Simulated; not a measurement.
Species: Md2+. Configuration: [Rn] 5f13. Calculated with a radial shooting solver on a logarithmic mesh with Libxc functionals: scalar-relativistic Kohn-Sham, Slater X-alpha with alpha = 0.667, spin-polarised, spherical densities, finite nucleus; open shells are filled with parallel spins first (spin-orbit coupling, left out, can overturn this in heavy ions); Fermi nuclear charge, rms radius 5.89 fm (estimated from 0.836 A^(1/3) + 0.57 fm). Some entries of the table are withheld. Estimate them.

orbital,occ.,eigenvalue (eV),<r> (bohr)
1s down,1,-146117.2,0.01181
1s up,1,-146117.2,0.01181
2s up,1,-28362.86,0.04953
2s down,1,-28362.85,0.04953
2p up,3,-22705.02,0.04752
2p down,3,-22705.01,0.04752
3s up,1,-7375.708,0.1282
3s down,1,-7375.561,0.1282
3p up,3,-5837.870,0.1346
3p down,3,-5837.713,0.1346
3d up,5,-4689.304,0.1231
3d down,5,-4689.176,0.1231
4s up,1,-1983.712,0.2750
4s down,1,-1983.601,0.2750
4p up,3,-1483.313,0.3005
4p down,3,-1483.210,0.3005
4d up,5,-1046.005,0.3104
4d down,5,-1045.890,0.3104
4f up,7,-606.2292,0.2996
4f down,7,-606.0716,0.2996
5s up,1,-467.3642,0.5558
5s down,1,-466.8929,0.5556
5p up,3,-305.7862,0.6320
5p down,3,-305.2073,0.6318
5d up,5,(1),0.7296
5d down,5,(2),0.7294
6s up,1,-75.8002,1.228
6s down,1,-75.2357,1.230
6p up,3,-39.2351,(3)
6p down,3,-38.8376,(4)
5f up,7,(5),1.079
5f down,6,(6),1.085

Answer. 
(1) 5d up eigenvalue (eV): -155.2086
(2) 5d down eigenvalue (eV): -154.5570
(3) 6p up <r> (bohr): 1.575
(4) 6p down <r> (bohr): 1.580
(5) 5f up eigenvalue (eV): -19.2948
(6) 5f down eigenvalue (eV): -18.6813

Timing: the run behind this took 0.32 s (wall time) on one thread (processor not recorded).
